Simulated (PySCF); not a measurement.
Db(84+): ionisation energy

Db(84+) [Ar] 3d3 [3d3/2^3, M_J = 3/2] → Db(85+) [Ar] 3d2 [3d3/2^2, M_J = 2], as a difference of total energies. Computed with PySCF 2.14 in an uncontracted even-tempered set (14 s from 36 bohr⁻², ratio 2.8; 13 p from 47 bohr⁻², ratio 2.8; 8 d from 47 bohr⁻², ratio 2.8; 3 f from 150 bohr⁻², ratio 3), with the two-component X2C-1e Hamiltonian. Correlated levels: [Ne] frozen; the 58 highest virtual spinors dropped. "Screened" scales the spin-orbit matrix elements by Boettger's factors to mimic the two-electron term; Breit and QED terms are absent.

```csv
method,ionisation energy (eV)
GHF (spin-free),12054.0
GMP2 (spin-free),12053.9
GHF (screened spin-orbit),12260.6
GMP2 (screened spin-orbit),12261.5
```

Breit and QED terms and the two-electron picture change are absent.

The spin-free rows relax to the high-spin LS determinant and lack the spin-orbit shift.

The labels give the starting determinants; with spin-orbit coupling the two ends relaxed to ⟨J²⟩ = 3.75, ⟨L²⟩ = 7.61, ⟨S²⟩ = 2.28 and ⟨J²⟩ = 6.00, ⟨L²⟩ = 10.22, ⟨S²⟩ = 1.76.

For comparison: 12250 ± 200 eV (theoretical estimate listed by NIST; NIST Atomic Spectra Database, ionization energies).
